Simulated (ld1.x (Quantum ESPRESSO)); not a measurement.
**protactinium, ultrasoft: configuration errors across variants**

| Item | Value |
| --- | --- |
| Element | protactinium |
| Generator | ld1.x (Quantum ESPRESSO) 7.5 |
| Type | ultrasoft |
| Functional | PW91 |
| Relativity | scalar-relativistic |
| Frozen core | [Xe] 4f14 5d10 |
| Valence charge | 13 |
| Reference configuration | 5f2 6s2 6p6 6d0 7s0 7p0 (charge +3) |
| Partial waves | 6s (bound): rcut 2.00, rcutus 2.45 bohr; 7s (bound, empty): rcut 2.00, rcutus 2.45 bohr; 6p (bound): rcut 2.60, rcutus 3.00 bohr; 7p (bound, empty): rcut 2.60, rcutus 3.00 bohr; 6d (bound, empty): rcut 2.40, rcutus 3.10 bohr; 6d channel at -0.85 Ry: rcut 2.40, rcutus 3.10 bohr; 5f (bound): rcut 1.25, rcutus 1.50 bohr; 5f channel at 1.8 Ry: rcut 1.25, rcutus 1.50 bohr |
| Local potential | all-electron potential smoothed inside 1.60 bohr (lloc = -1) |
| Core correction | none |
| Augmentation charge | PSQ, inside the norm-conserving radii |

All-electron excitation energies from the reference (eV): (1) 5f2 6s2 6p6 6d1 7s2 7p0 -36.451; (2) 5f2 6s2 6p6 6d1 7s1 7p0 -29.816; (3) 5f2 6s2 6p6 6d1 7s0 7p0 -17.958.

The overlap operator is not positive definite (basis up to 400 Ry) in “base”, “waves 6p (bound): rcut 1.92, rcutus 2.04 bohr; 7p (bound): rcut 1.92, rcutus 2.04 bohr”, “local potential all-electron potential smoothed inside 2.65 bohr (lloc = -1)”, “all radii scaled by about 1.35 (s 3.32, p 4.06, d 4.20, f 2.02 bohr, rcut 2.70/3.52/3.24/1.68); local potential all-electron potential smoothed inside 2.16 bohr (lloc = -1)”, “core correction a·sin(br)/r model core inside 0.74 bohr”, “waves 6s (bound): rcut 2.00, rcutus 2.18 bohr; 7s (bound): rcut 2.00, rcutus 2.18 bohr”, “local potential all-electron potential smoothed inside 2.68 bohr (lloc = -1)”. Such files are unfit for use, however small their errors in these radial tests.

Tests that are not counted but printed errors over 1 eV. “base”: 5f1 6s2 6p6 6d0 7s0 7p0 (solver errors, printed error -524 eV).

3 further variants failed, have other tests or another functional or relativity, and are left out.

A true bound ghost makes a file unfit for plane-wave use even where its test errors are small: the radial tests pick states by their node count and pass the ghost by.

Errors AE − PS in meV (a dash: test not solved or not reliable):

| change | (1) | (2) | (3) | bound ghosts |
| --- | --- | --- | --- | --- |
| base | -7.4 | -39 | -57 | not determined (overlap not positive) |
| waves 6p (bound): rcut 1.92, rcutus 2.04 bohr; 7p (bound): rcut 1.92, rcutus 2.04 bohr | +23 | +17 | +3.7 | not determined (overlap not positive) |
| local potential all-electron potential smoothed inside 2.65 bohr (lloc = -1) | +28 | +16 | -2.0 | not determined (overlap not positive) |
| all radii scaled by about 1.35 (s 3.32, p 4.06, d 4.20, f 2.02 bohr, rcut 2.70/3.52/3.24/1.68); local potential all-electron potential smoothed inside 2.16 bohr (lloc = -1) | – | – | – | not determined (overlap not positive) |
| core correction a·sin(br)/r model core inside 0.74 bohr | – | – | – | not determined (overlap not positive) |
| waves 6s (bound): rcut 2.00, rcutus 2.18 bohr; 7s (bound): rcut 2.00, rcutus 2.18 bohr | – | – | – | s (p not tested, overlap not positive) |
| local potential all-electron potential smoothed inside 2.68 bohr (lloc = -1) | +26 | +15 | -2.6 | not determined (overlap not positive) |

Question: Give the same row for: wave 6d channel at -0.85 Ry: rcut 2.40, rcutus 3.10 bohr becomes 6d channel at -0.49 Ry: rcut 2.40, rcutus 3.10 bohr.

Answer: -8.1, -38, -56; bound ghosts: not determined (overlap not positive). Not counted: 5f1 6s2 6p6 6d0 7s0 7p0 (solver errors, printed error -524 eV). Its overlap operator is not positive definite in a basis up to 400 Ry (lowest eigenvalue s -0.42, p -0.17), so the file is unfit for use: the generalised eigenproblem breaks down once the basis is large enough, and its test numbers describe a broken file.

Timing: 8 timed runs behind this needed 1.4 to 6.2 s of wall time each (median 3 s), on one thread (processor not recorded).
